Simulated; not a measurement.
Reactions of CH4BrInO, SMILES `[CH3][In]([OH])[Br]`.

Gas-phase electronic energies from the program, PBE0-D4/def2-TZVP geometries. CBS: MP2 limit from def2 TZ/QZ plus the TZ coupled-cluster correction, frozen cores. This one scheme is used for every species. Functionals use def2-TZVPP. B3LYP here is the variant with VWN-RPA as its local correlation; programs differ in this. Triplets are unrestricted, without spin–orbit coupling. def2 core potentials past Kr. For Br, In outer-core shells are correlated without core-valence functions, which leaves a few kJ/mol of doubt a bond. Scalar relativity is left out up to krypton. Each species was taken in one conformer, which may not be the lowest.

```json
{"reaction": "`[CH3][In]([OH])[Br]` + H₂ → `[OH][InH][Br]` + CH₄", "B3LYP-D4 (kcal/mol)": "-7.5", "ωB97M-V (kcal/mol)": "-7.5", "r2SCAN-D4 (kcal/mol)": "-7.0"}
{"reaction": "`[CH3][In]([OH])[Br]` + H–F → `[CH3][In]([OH])[F]` + HBr", "B3LYP-D4 (kcal/mol)": "18.6", "ωB97M-V (kcal/mol)": "19.1", "r2SCAN-D4 (kcal/mol)": "18.7"}
{"reaction": "`[CH3][In]([OH])[Br]` + CH₄ → `[CH3][In]([CH3])[OH]` + HBr", "B3LYP-D4 (kcal/mol)": "41.9", "ωB97M-V (kcal/mol)": "41.0", "r2SCAN-D4 (kcal/mol)": "42.5"}
{"reaction": "`[CH3][In]([OH])[Br]` + NH₃ → `[CH3][In]([NH2])[Br]` + H₂O", "B3LYP-D4 (kcal/mol)": "6.2", "ωB97M-V (kcal/mol)": "5.5", "r2SCAN-D4 (kcal/mol)": "6.6"}
{"reaction": "`[CH3][In]([OH])[Br]` → `[CH2]` (triplet) + `[OH][InH][Br]`", "B3LYP-D4 (kcal/mol)": "111.6", "ωB97M-V (kcal/mol)": "113.6", "r2SCAN-D4 (kcal/mol)": "108.1"}
{"reaction": "`[CH3][In]([OH])[Br]` + CH₃OH → `C[O][In]([OH])[Br]` + CH₄", "B3LYP-D4 (kcal/mol)": "-6.2", "ωB97M-V (kcal/mol)": "-4.9", "r2SCAN-D4 (kcal/mol)": "-6.4"}
```

Give the CCSD(T)/CBS values in the same order. (An estimate is asked.)

The program gave: -5.9, 20.4, 40.9, 4.9, 114.4, -6.1 kcal/mol.

Largest T1 diagnostic: 0.016, for `[CH3][In]([OH])[F]`.

Wall times of runs on species here (2 to 11 atoms): PBE0-D4/def2-TZVPP single point (14 runs), 0.05 to 6 s each on 2 to 4 threads; B97M-V/def2-TZVPP single point (13 runs), 0.15 to 12 s each on 2 to 4 threads; wB97M-V/def2-TZVPP single point (14 runs), 0.15 to 18 s each on 2 to 4 threads; PBE0-D4/def2-TZVP vibrational analysis (13 runs), 0.15 s to 2.3 min each on 2 to 4 threads, plus one NVIDIA H100 GPU for one of the runs. They ran on AMD EPYC 7R13 or Intel Xeon 6975P-C (where recorded). Some hosts and some GPUs were shared, and the program was a development build.
